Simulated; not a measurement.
Valence configurations of the mendelevium ion Md+ (all share [Rn]). All-electron calculation, scalar-relativistic Kohn-Sham, PBEsol, spin-polarised, spherical densities, finite nucleus; open shells are filled with parallel spins first (spin-orbit coupling, left out, can overturn this in heavy ions); Fermi nuclear charge, rms radius 5.89 fm (estimated from 0.836 A^(1/3) + 0.57 fm). Program: a radial shooting solver on a logarithmic mesh with Libxc functionals. Energies are relative to 5f13 7s1; eigenvalues in eV for spin up.

| valence | E (eV) | moment (Bohr magnetons) | e(5f) | e(6d) | e(7p) | e(7s) |
|---|---|---|---|---|---|---|
| 5f13 7s1 | 0.000 | 2 | -12.639 | - | - | -10.052 |
| 5f13 6d1 | 3.595 | 2 | -11.777 | -5.928 | - | - |
| 5f12.5 7s1 7p0.5 | 4.024 | 3 | -16.661 | - | -6.366 | -11.486 |
| 5f12 7s1 7p1 | 9.450 | 4 | -20.767 | - | -7.239 | -12.809 |
| 5f12.5 6d0.5 7s1 | 3.139 | 3 | -15.183 | -7.321 | - | -10.689 |
| 5f13 7p1 | 4.651 | 2 | -14.481 | - | -6.379 | - |
| 5f12 6d1 7p1 | 12.251 | 4 | -19.466 | -9.303 | -6.872 | - |
| 5f12 6d1 7s1 | 6.956 | 4 | -17.707 | -8.109 | - | -11.226 |
| 5f14 | -0.442 | 0 | -6.973 | - | - | - |
| 5f12 7s1.5 7p0.5 | 7.267 | 3 | -19.957 | - | -6.687 | -12.105 |

NIST lists [Rn] 5f13 7s1 as the ground configuration; this level of theory puts 5f14 lower, by 0.442 eV. The energies are those of spherical high-spin densities, not of single terms.

Timing: 10 timed runs behind this took 0.33 to 0.36 s of wall time each (median 0.35 s), on one thread (processor not recorded).
